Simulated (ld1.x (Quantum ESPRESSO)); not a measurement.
Building the TM potential for Co (PBEsol, fully relativistic).

ld1.x (Quantum ESPRESSO) 7.5 input, shortened:

```
&input
   title='Co', zed=27., rel=2, dft='PBESOL', iswitch=3,
   config='[Ar] 3d7 4s2 4p0', rel_dist='average'
 /
 &inputp
   pseudotype=2, tm=.true., lloc=-1, rcloc=1.40,
   nlcc=.true., new_core_ps=.true., rcore=0.55
 /
3
3S  1  0   2.00   0.00  1.15  1.15  0.0
3P  2  1   6.00   0.00  1.10  1.10  0.0
3D  3  2   7.00   0.00  1.60  1.60  0.0
 &test
   configts(1)='3s2 3p6 3d7 4s2 4p0'
 /
```

Open shells are filled in proportion to 2j + 1 (rel_dist='average').

Occupied shells without a wave of their own: 4s. They enter only through the test configuration that unscreens the potential, and ld1.x also counts them in the model core charge.

(1) Does this generation succeed?

## Answers

(1) No. ld1.x (Quantum ESPRESSO) 7.5 stopped with "run_pseudo: Errors in PS-KS equation": the pseudo-atom solver did not find the valence states with the expected number of nodes, which is the usual sign of a ghost state. Before that it printed "Warning: n=2, l=0 expected 1 nodes, found 2".

Run time: the calculation behind this lasted 0.61 s of wall time on one thread (processor not recorded).
